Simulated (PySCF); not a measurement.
Ga2(mu-NH2)2(F)4 (F4Ga2H4N2), SMILES [NH2][Ga]([F])[F].[F][Ga]([F])[NH2] (of the two monomers; the molecule is their bridged dimer), neutral, multiplicity 1.

Geometry: B3LYP-D3(BJ)/def2-SVP. The isomer is the one that the SMILES or the coordinates give; other isomers of the formula were not compared. The values are those of a single conformer.

Method: PySCF with IEF-PCM-ωB97X/def2-SVP.

The values are the electrostatic part of the solvation free energy, E(continuum) − E(gas) at the gas-phase geometry, in a cavity of scaled van der Waals radii (PySCF's table); cavitation and dispersion terms are not included. A continuum can't describe solvent molecules that bind to the metal. In vacuum the orbital gap is 13.45 eV. The dipole moment in vacuum is 0.00 D.

Q: Estimate the values in water (ε = 78.36), chloroform (ε = 4.71), ethanol (ε = 24.85). (The exact figures need the calculation; the answer reports its results.)

A: 
```csv
solvent,ε,ΔG(elec) (kcal/mol),dipole (D),gap (eV)
water,78.36,-20.1,0.00,13.35
chloroform,4.71,-14.7,0.00,13.40
ethanol,24.85,-19.3,0.00,13.36
```
